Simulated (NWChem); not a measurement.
```json
[
 {"": "A", "SMILES": "[Cl][Be][NH2]", "formula": "BeNH2Cl", "geometry optimised at": "PBE0/def2-SVP"},
 {"": "B", "SMILES": "[OH][Be][Cl]", "formula": "BeHOCl", "geometry optimised at": "PBE0-D3(BJ)/def2-TZVP"},
 {"": "C", "SMILES": "[F][Be][O][SiH3]", "formula": "BeSiH3OF", "geometry optimised at": "PBE-D3(BJ)/def2-SVP"},
 {"": "D", "SMILES": "[F][Sr][Br]", "formula": "SrBrF", "geometry optimised at": "PBE0/def2-SVP"}
]
```

Problem. Rank by vertical ionisation energy (ΔSCF), lowest first, as NWChem gives it at B3LYP/def2-TZVP; def2 core potentials past Kr. Flexible species stand in one conformer each, which need not be the lowest.

Solution. D (9.67 eV), A (10.03 eV), C (11.34 eV), B (11.56 eV)
